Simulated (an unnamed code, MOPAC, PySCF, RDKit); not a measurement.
Complex: C2H2 (SMILES C#C) (first 4 atoms) with H4OSi (SMILES O[SiH3]); geometry from B3LYP-D3(BJ)/def2-TZVP, rigid monomers moved along the line of their centres of mass till C1···H7 is 3.26 Å.
(charge 0, multiplicity 1):
```xyz
10

C      0.1352     0.8027     0.5367
C      0.2253    -0.3889     0.4559
H      0.0585     1.8612     0.6060
H      0.3089    -1.4465     0.3811
O     -1.1919    -0.1479     4.4113
Si     0.0996    -0.0944     5.4344
H     -1.0025    -0.0757     3.4678
H      1.0548    -1.2028     5.1790
H     -0.4482    -0.2194     6.8005
H      0.8481     1.1829     5.3143
```

Monomers are frozen at their geometry in the pair; levels with a basis set take the counterpoise correction. Rows marked so take none. RDKit's UFF carries no charges.

Cores are frozen in the correlated methods. CBS(a, b) extrapolates the correlation energy as X⁻³ and adds the Hartree–Fock energy of set b. Rows in 6-31G*, STO-3G carry no dispersion term and start afresh at each structure (6-31G* with six Cartesian d functions). MP2/6-31G* freezes PySCF's default core. The state reached by PM6 isn't checked.

Run with the unnamed code (Gaussian orbitals); MOPAC for PM6 (differences of heats of formation); PySCF for 6-31G* rows, STO-3G rows; RDKit for the force fields. Values without a source in brackets are computed.

| level | interaction energy (meV) |
|---|---|
| UFF | -27.1 |
| PM6 | -18.3 |
| HF/STO-3G (no counterpoise) | -24.1 |
| PBE/def2-TZVPPD | -68.7 |
| B3LYP/6-31G* (no counterpoise) | -90.1 |
| PBE0/def2-TZVPPD | -66.7 |
| MP2/6-31G* | -71.4 |
| MP2/CBS(aug-cc-pV(D+d)Z, aug-cc-pV(T+d)Z) | ? |
| CCSD/aug-cc-pV(D+d)Z | -70.0 |

**Question.** Some entries are withheld; supply them.

**Answer.** 
- MP2/CBS(aug-cc-pV(D+d)Z, aug-cc-pV(T+d)Z), interaction energy (meV): -78.8

The unnamed code is a program for electronic structure.
